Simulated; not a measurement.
Rn II, configuration [Hg] 6p5.

All-electron calculation, Dirac Kohn-Sham, PW91, spin-unpolarised, spherical densities, point nucleus; open shells are shared between the two j in proportion to 2j + 1. Program: a radial shooting solver on a logarithmic mesh with Libxc functionals.

Energy parts (eV):
total: -642813.60
kinetic: 763102.30
electron-nucleus: -1638315.30
Hartree: 243996.71
exchange-correlation: -11597.31

Orbitals (lengths in bohr, moments of r in powers of bohr):
1s1/2: occ. 2; eigenvalue (eV) -98472.24; <1/r> 109.5; <r> 0.01503
2s1/2: occ. 2; eigenvalue (eV) -17920.96; <1/r> 27.30; <r> 0.06249
2p1/2: occ. 2; eigenvalue (eV) -17238.63; <1/r> 27.21; <r> 0.05102
2p3/2: occ. 4; eigenvalue (eV) -14486.23; <1/r> 21.08; <r> 0.06045
3s1/2: occ. 2; eigenvalue (eV) -4401.226; <1/r> 9.983; <r> 0.1625
3p1/2: occ. 2; eigenvalue (eV) -4092.643; <1/r> 9.884; <r> 0.1532
3p3/2: occ. 4; eigenvalue (eV) -3470.099; <1/r> 8.274; <r> 0.1703
3d3/2: occ. 4; eigenvalue (eV) -2970.929; <1/r> 8.176; <r> 0.1475
3d5/2: occ. 6; eigenvalue (eV) -2840.658; <1/r> 7.830; <r> 0.1526
4s1/2: occ. 2; eigenvalue (eV) -1056.123; <1/r> 4.258; <r> 0.3564
4p1/2: occ. 2; eigenvalue (eV) -920.2889; <1/r> 4.146; <r> 0.3563
4p3/2: occ. 4; eigenvalue (eV) -763.7844; <1/r> 3.590; <r> 0.3915
4d3/2: occ. 4; eigenvalue (eV) -544.5005; <1/r> 3.400; <r> 0.3924
4d5/2: occ. 6; eigenvalue (eV) -515.3602; <1/r> 3.279; <r> 0.4034
4f5/2: occ. 6; eigenvalue (eV) -229.1252; <1/r> 2.975; <r> 0.4044
4f7/2: occ. 8; eigenvalue (eV) -222.0831; <1/r> 2.929; <r> 0.4102
5s1/2: occ. 2; eigenvalue (eV) -210.2479; <1/r> 1.823; <r> 0.7693
5p1/2: occ. 2; eigenvalue (eV) -161.0740; <1/r> 1.706; <r> 0.8113
5p3/2: occ. 4; eigenvalue (eV) -128.3312; <1/r> 1.502; <r> 0.8954
5d3/2: occ. 4; eigenvalue (eV) -58.0150; <1/r> 1.250; <r> 1.057
5d5/2: occ. 6; eigenvalue (eV) -53.5851; <1/r> 1.205; <r> 1.091
6s1/2: occ. 2; eigenvalue (eV) -30.6880; <1/r> 0.7097; <r> 1.839
6p1/2: occ. 1.66667; eigenvalue (eV) -18.9078; <1/r> 0.6006; <r> 2.149
6p3/2: occ. 3.33333; eigenvalue (eV) -14.9349; <1/r> 0.5221; <r> 2.436

The highest occupied level is 6p3/2 at -14.935 eV. Summed over all electrons, <r^2> = 64.85 bohr^2, which gives a Langevin (diamagnetic) susceptibility term of -51.4 x 10^-6 cm^3/mol.

The run behind this needed 0.21 s of wall time on one thread (processor not recorded).
